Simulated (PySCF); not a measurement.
## Isomerisation enthalpies of C7H9N

**What was measured.**

CRC Handbook of Chemistry and Physics lists, for the gas at 298.15 K: enthalpy of formation of `Cc1cccc(C)n1` (2,6-lutidine) 58.1 kJ/mol; enthalpy of formation of `NCc1ccccc1` (benzylamine) 94.4 kJ/mol.

The runs below try to reproduce these values; the comparison stands at the end.

Differences of these values give the isomerisation enthalpies. Geometries: PBE0-D3(BJ)/def2-TZVP; runs in PySCF, gas phase, with a dispersion term only where the level names one. Total electronic energies (Eh):

```tsv
SMILES	PBE0-D3(BJ)/def2-TZVP	B97-2/pcSseg-2	KT3/pcSseg-2	PBE0/pcSseg-2
Cc1cccc(C)n1	-326.65953	-326.92054	-332.35599	-326.64663
NCc1ccccc1	-326.64921	-326.91083	-332.34670	-326.63730
```

Geometry of `Cc1cccc(C)n1` (Å):
```
atom  x, y, z in Å
C1    -2.2901   -1.0236    0.7415
C2    -1.1195   -0.2262    0.2561
C3    -1.2737    1.0880   -0.1751
C4    -0.1579    1.7841   -0.6032
C5     1.0729    1.1535   -0.5890
C6     1.1453   -0.1631   -0.1442
C7     2.4524   -0.8922   -0.1017
N8     0.0677   -0.8313    0.2661
H9    -3.1174   -0.9876    0.0287
H10   -2.6615   -0.6281    1.6913
H11   -1.9921   -2.0598    0.8922
H12   -2.2541    1.5501   -0.1739
H13   -0.2470    2.8088   -0.9466
H14    1.9682    1.6678   -0.9188
H15    2.2847   -1.9306    0.1788
H16    2.9547   -0.8601   -1.0717
H17    3.1278   -0.4380    0.6289
```

Geometry of `NCc1ccccc1` (Å):
```
atom  x, y, z in Å
N1     2.730    0.019    0.191
C2     1.667    0.973   -0.111
C3     0.274    0.402   -0.077
C4    -0.267   -0.227   -1.195
C5    -1.524   -0.810   -1.146
C6    -2.264   -0.770    0.027
C7    -1.741   -0.139    1.145
C8    -0.483    0.442    1.090
H9     2.699   -0.748   -0.471
H10    2.568   -0.392    1.104
H11    1.869    1.395   -1.099
H12    1.744    1.797    0.603
H13    0.303   -0.255   -2.119
H14   -1.931   -1.293   -2.028
H15   -3.248   -1.223    0.066
H16   -2.317   -0.095    2.063
H17   -0.081    0.942    1.966
```

Zero-point and thermal terms are left out, so the computed numbers are electronic energies.

**Comparison with experiment**

Relative to `Cc1cccc(C)n1`, the lowest by measurement, in kJ/mol (measured: enthalpies at 298.15 K; computed: electronic energies):

```csv
SMILES,measured,PBE0-D3(BJ)/def2-TZVP,B97-2/pcSseg-2,KT3/pcSseg-2,PBE0/pcSseg-2
Cc1cccc(C)n1,0.0,0.0,0.0,0.0,0.0
NCc1ccccc1,36.3,27.1,25.5,24.4,24.5
```

Measured values: 58.1 kJ/mol (298.15 K; CRC Handbook of Chemistry and Physics) for the first row; the others come from the same table. Unsigned miss: PBE0-D3(BJ)/def2-TZVP 9.2, B97-2/pcSseg-2 10.8, PBE0/pcSseg-2 11.8, KT3/pcSseg-2 11.9 kJ/mol. One conformer stands for `NCc1ccccc1`, not necessarily the lowest, while the measurement averages over conformers. Where a level misses, the cause wasn't examined.

Wall times with 17 atoms in the input: B97-2/pcSseg-2 NMR shielding (2 runs), 81 s to 3.1 min each; KT3/pcSseg-2 NMR shielding (2 runs), 87 s to 3.9 min each; PBE0/pcSseg-2 NMR shielding (2 runs), 99 s to 3.9 min each; PBE0-D3(BJ)/def2-TZVP geometry optimisation (2 runs), 6.5 to 11 min each. They ran on 2 threads of Intel Xeon at 2.5 GHz or Intel Xeon at 2.7 GHz. This isn't a like-for-like benchmark. The hosts were shared, so the times are rough.
